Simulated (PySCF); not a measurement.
**How methods differ on the ionisation energy of Rn⁴⁸⁺**

Rn⁴⁸⁺ [Kr] 4d2 (3F) → Rn⁴⁹⁺ [Kr] 4d1 (2D), as a difference of total energies. All numbers are calculated (PySCF 2.14, the spin-free X2C one-electron Hamiltonian (Gaussian nucleus), in an uncontracted even-tempered set (18 s from 6.1 bohr⁻², ratio 2.5; 14 p from 8 bohr⁻², ratio 2.5; 8 d from 8 bohr⁻², ratio 2.5; 4 f from 32 bohr⁻², ratio 2.7; 3 g from 49 bohr⁻², ratio 2.7)). The calculations carry no spin-orbit coupling.

```csv
method,ionisation energy (eV)
UHF,2584.9
B97-3,2586.8
r2SCANh,2586.5
```

Spin-orbit coupling is strong in these open shells (close to jj coupling). The scalar numbers leave it out and a first-order estimate fails, so it can dominate the gap to the real levels.

Breit and QED terms and the two-electron picture change are absent.

For comparison: 2606 ± 4 eV (theoretical estimate listed by NIST; NIST Atomic Spectra Database, ionization energies).
